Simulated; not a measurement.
All-electron atom: the americium ion Am47+ in [Kr] 4d10 4f2. Calculated with a radial shooting solver on a logarithmic mesh with Libxc functionals: Dirac Kohn-Sham, PBE, spin-unpolarised, spherical densities, finite nucleus; open shells are shared between the two j in proportion to 2j + 1; Fermi nuclear charge, rms radius 5.9048 fm.

Unscreened Slater integrals over Kohn-Sham orbitals (hartree). Large and small components are both included.

| integral | value |
|---|---|
| F0(4f7/2,4f7/2) | 3.1553 |
| F2(4f7/2,4f7/2) | 1.6992 |
| F4(4f7/2,4f7/2) | 1.1164 |
| F6(4f7/2,4f7/2) | 0.81936 |
| F0(4f7/2,4f5/2) | 3.1747 |
| F2(4f7/2,4f5/2) | 1.7060 |
| F4(4f7/2,4f5/2) | 1.1200 |
| G2(4f7/2,4f5/2) | 1.6848 |
| G4(4f7/2,4f5/2) | 1.1067 |
| G6(4f7/2,4f5/2) | 0.81213 |
| F0(4f7/2,4d5/2) | 2.9816 |
| F2(4f7/2,4d5/2) | 1.4805 |
| F4(4f7/2,4d5/2) | 0.95960 |
| G1(4f7/2,4d5/2) | 1.4693 |
| G3(4f7/2,4d5/2) | 1.0290 |
| G5(4f7/2,4d5/2) | 0.76076 |
| F0(4f7/2,4d3/2) | 3.0257 |
| F2(4f7/2,4d3/2) | 1.5119 |
| G3(4f7/2,4d3/2) | 1.0639 |
| G5(4f7/2,4d3/2) | 0.78343 |
| F0(4f5/2,4f5/2) | 3.1947 |
| F2(4f5/2,4f5/2) | 1.7136 |
| F4(4f5/2,4f5/2) | 1.1241 |
| F0(4f5/2,4d5/2) | 2.9977 |
| F2(4f5/2,4d5/2) | 1.4791 |
| F4(4f5/2,4d5/2) | 0.95550 |
| G1(4f5/2,4d5/2) | 1.4497 |
| G3(4f5/2,4d5/2) | 1.0157 |
| G5(4f5/2,4d5/2) | 0.75094 |
| F0(4f5/2,4d3/2) | 3.0426 |
| F2(4f5/2,4d3/2) | 1.5114 |
| G1(4f5/2,4d3/2) | 1.5333 |
| G3(4f5/2,4d3/2) | 1.0646 |
| F0(4d5/2,4d5/2) | 2.8871 |
| F2(4d5/2,4d5/2) | 1.4666 |
| F4(4d5/2,4d5/2) | 0.99807 |
| F0(4d5/2,4d3/2) | 2.9250 |
| F2(4d5/2,4d3/2) | 1.4809 |
| G2(4d5/2,4d3/2) | 1.4673 |
| G4(4d5/2,4d3/2) | 0.99914 |
| F0(4d3/2,4d3/2) | 2.9652 |
| F2(4d3/2,4d3/2) | 1.4993 |

Time and hardware: the run behind this took 0.12 s on one thread (processor not recorded).
